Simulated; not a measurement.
Born–Oppenheimer molecular dynamics of ClGeH5 (7 atoms, charge 0, multiplicity 1). It starts at the highest image of a converged band. Of that band: A vibrational analysis at the climbing image gives 2 clearly imaginary modes (1042i, 112i cm⁻¹): a point of higher order. A lower path may pass nearby, or the ends, which weren't checked, may share the extra mode.

These are results of RKS revPBE-D4/def2-SVP, not measurements.

```yaml
ensemble: NVE (velocity Verlet)
time_step: 0.5 fs
steps_asked: 200
starting_velocities_drawn_for: 300 K
seed: 10547
```

First frame:

```xyz
7
Properties=species:S:1:pos:R:3
Ge -0.182 0.000 -0.125
Cl -0.053 0.000 2.576
H 1.356 0.000 0.086
H -0.608 1.310 -0.838
H -0.608 -1.310 -0.838
H -1.830 0.000 0.726
H -1.326 0.000 1.571
```

(1) How far do the bonds stretch over the last three quarters of this one trajectory? (Pairs bonded in most of those frames.)

Results:

(1) 
```
   bond  mean (Å)  spread (Å)  shortest  longest
Ge1–Cl2     2.258       0.225      1.93     2.62
 Ge1–H3     1.556       0.033      1.50     1.61
 Ge1–H4     1.550       0.022      1.52     1.59
 Ge1–H5     1.551       0.012      1.53     1.58
  H6–H7     0.767       0.009      0.75     0.78
```

Mean temperature of the second half: 2577 K. The conserved energy stayed within 0.082 meV per atom of its start (net change 0.065 meV per atom), so the integration is sound. The kinetic energy rose, since the run started high on the potential surface and went downhill. It ends in pieces (ClGeH3 + H2), so much of that is their flight and rotation, not heat. A run of 0.1 ps of so small a system gives no equilibrium averages. The orbitals stay closed-shell, which can raise the energy where a bond breaks towards radicals; this wasn't checked here.

Run time: 5.6 min on 1 thread of Intel(R) Xeon(R) Platinum 8259CL CPU @ 2.50GHz (Skylake/Cascade Lake) (shared host), peak memory 0.17 GiB.
